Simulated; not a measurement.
**Worked example: C4H9Cl + C2H5ClIn → C4H9 + C2H5Cl2In**

Species: C4H9Cl `CCC(C)Cl`, singlet; C2H5ClIn `C[CH2][In][Cl]`, doublet; C4H9 (2-butyl radical) `C[CH]CC`, doublet; C2H5Cl2In `C[CH2][In]([Cl])[Cl]`, singlet. A radical takes Cl: the energy is the difference in strength between the C–Cl bond broken and the In–Cl bond made.

Shapes, held fixed at every level: PBE0-D4/def2-TZVP. Flexible molecules stand in one conformer, not always the lowest. Programs: an electronic-structure code. Electronic energies: no zero-point or thermal term.

At CCSD(T)/def2-TZVPP; 1 Eh = 2625.50 kJ/mol:

| species | energy (Eh) |
| --- | --- |
| C4H9Cl | -617.289604 |
| C2H5ClIn | -728.314823 |
| C4H9 | -157.487836 |
| C2H5Cl2In | -1188.123785 |

Work out ΔE of the reaction at this level.


1. Products less reactants: (-157.487836) + (-1188.123785) − [(-617.289604) + (-728.314823)] = -0.007194 Eh = -18.9 kJ/mol.

Other levels give -25.8 (wB97X-V/def2-TZVPP) to -9.7 kJ/mol (B3LYP-D4/def2-TZVPP). No measured value is set beside it here. Spin contamination: C2H5ClIn (⟨S²⟩ up to 0.80). Open shells run unrestricted. For atoms past krypton def2 sets carry core potentials with scalar relativity. Outer-core shells of In are correlated in most correlated rows, in sets that cover them unevenly.

Run times: 26 timed runs behind this (inputs of 9 to 14 atoms) needed 3.1 s to 24 min of wall time each (median 14 s), on 2 to 4 threads of various AMD EPYC and Arm Neoverse processors, plus one NVIDIA H100 GPU for 2 of the runs. The hosts and some GPUs were shared, so the times are rough. The program was a development build.
